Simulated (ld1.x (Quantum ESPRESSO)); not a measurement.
**Cutoff test, Am, ultrasoft**

* Element: americium (Am)
* Generator: ld1.x (Quantum ESPRESSO) 7.5
* Type: ultrasoft
* Functional: PBE
* Relativity: scalar-relativistic
* Frozen core: [Xe] 4f14 5d10
* Valence charge: 17
* Reference configuration: 5f7 6s2 6p6 6d0 7s1 7p0 (charge +1)
* Partial waves: 6s (bound): rcut 1.75, rcutus 1.85 bohr; 7s (bound): rcut 1.75, rcutus 1.85 bohr; 6p (bound): rcut 3.05, rcutus 3.60 bohr; 7p (bound, empty): rcut 3.05, rcutus 3.60 bohr; 6d (bound, empty): rcut 2.05, rcutus 2.30 bohr; 6d channel at 2.85 Ry: rcut 2.05, rcutus 2.30 bohr; 5f (bound): rcut 0.85, rcutus 1.15 bohr; 5f channel at 2.85 Ry: rcut 0.85, rcutus 1.15 bohr
* Local potential: all-electron potential smoothed inside 3.40 bohr (lloc = -2)
* Core correction: none
* Augmentation charge: PSQ, radius 0.85 bohr

The pseudo-atom Hamiltonian at the reference potential is diagonalised in spherical Bessel functions j_l(qr) that vanish at 20 bohr, with q² up to the cutoff. All-electron valence levels (Ry): 6s -4.2012, 7s -0.6640, 6p -2.1459, 7p -0.3736, 6d -0.4945, 5f -0.6472.

**Question.** How do the lowest levels (Ry) of each channel move with the cutoff, and are there ghosts?

**Answer.**

| cutoff (Ry) | s #1 | s #2 | p #1 | p #2 | d #1 | f #1 | Σ f·Δε (mRy) |
| --- | --- | --- | --- | --- | --- | --- | --- |
| 8 | -4.1265 | -0.6580 | -2.1457 | -0.3736 | -0.4711 | -0.0793 | 4132.8 |
| 18 | -4.2011 | -0.6639 | -2.1459 | -0.3736 | -0.4943 | -0.0812 | 3963.0 |
| 30 | -4.2012 | -0.6640 | -2.1459 | -0.3736 | -0.4945 | -0.0839 | 3943.7 |
| 50 | -4.2013 | -0.6640 | -2.1459 | -0.3736 | -0.4946 | -0.2195 | 2994.8 |
| 80 | -4.2013 | -0.6640 | -2.1459 | -0.3736 | -0.4946 | -0.6200 | 191.0 |
| 120 | -4.2013 | -0.6640 | -2.1459 | -0.3736 | -0.4946 | -0.6458 | 10.4 |
| 180 | -4.2013 | -0.6640 | -2.1459 | -0.3736 | -0.4946 | -0.6471 | 1.2 |
| 300 | -4.2013 | -0.6640 | -2.1459 | -0.3736 | -0.4946 | -0.6473 | 0.2 |
| 400 | -4.2013 | -0.6640 | -2.1459 | -0.3736 | -0.4946 | -0.6473 | 0.0 |

Result: no extra level below or beside the all-electron valence levels (s, p, d, f tested); 10 mRy is reached at 140 Ry and 1 mRy at 230 Ry.

Cost: the run behind this needed 3.4 s on one thread (processor not recorded).
